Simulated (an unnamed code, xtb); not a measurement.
System: ReO$_{3}$, charge 1, multiplicity 1. SMILES: [O]=[Re+](=[O])=[O]

Atoms: Re1, O2, O3, O4. Bonds: Re1-O2, Re1-O3, Re1-O4.

Optimised bond lengths (Å) and angles (degrees) at several levels: GFN-FF with xtb; GFN1-xTB with xtb; B3LYP-D3(BJ)/def2-TZVP with the unnamed code.

| coordinate | GFN-FF | GFN1-xTB | B3LYP-D3(BJ)/def2-TZVP |
|---|---|---|---|
| Re1-O2 | 1.674 | 1.659 | ___ |
| O2-Re1-O3 | 120.0 | 104.4 | ___ |

**Question.** Fill in the missing entries.

**Answer.** 
- Re1-O2, B3LYP-D3(BJ)/def2-TZVP: 1.684
- O2-Re1-O3, B3LYP-D3(BJ)/def2-TZVP: 105.9
